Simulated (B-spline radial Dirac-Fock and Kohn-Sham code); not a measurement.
The M4-N67N67 Auger spectrum of Th²⁺

System: the Th²⁺ ion in the configuration [Rn] 5f1 6d1.

The computed values come from a radial finite-basis atomic code: Dirac-Fock energy differences between relaxed states, corrected for Breit and QED terms. The two-hole levels come from diagonalising the Coulomb interaction among the jj configurations; intensities are independent-particle Coulomb rates. Kinetic energies are from the vacuum level. Electron correlation is not included. Open outer shells are spectators and are not coupled to the holes.

```csv
kinetic energy (eV),J,leading jj holes (weight),leading LS term (weight)
2734.0,0,N6N6 (0.91),¹S0 (0.73)
2745.6,2,N6N6 (0.90),¹D2 (0.49)
2750.6,4,N6N6 (0.99),³H4 (0.64)
2750.9,1,N6N7 (1.00),³P1 (1.00)
2752.4,6,N6N7 (0.96),¹I6 (0.96)
2754.1,2,N6N7 (0.84),³P2 (0.57)
2755.2,0,N7N7 (0.91),³P0 (0.73)
2758.7,3,N6N7 (1.00),³F3 (1.00)
2759.1,4,N6N7 (0.99),³F4 (0.35)
2760.8,5,N6N7 (1.00),³H5 (1.00)
2763.2,2,N7N7 (0.93),¹D2 (0.51)
2768.1,4,N7N7 (1.00),³F4 (0.60)
2769.6,6,N7N7 (0.96),³H6 (0.96)
```

The intensity is shared as follows: 2752.4 eV 50.8 %, 2750.6 eV 20.5 %, 2760.8 eV 11.1 %, 2759.1 eV 7.4 %, 2745.6 eV 4.2 %, 2758.7 eV 2.6 %, 2754.1 eV 1.2 %, 2734.0 eV 0.8 %, 2750.9 eV 0.5 %, 2769.6 eV 0.4 %, 2763.2 eV 0.3 %, 2768.1 eV 0.2 %, 2755.2 eV 0.0 %.

The strongest line, by its leading LS label ¹I6, lies at 2752.4 eV. The mean weight of the leading component is 0.95 in jj and 0.73 in LS coupling, so jj labels describe these levels better.
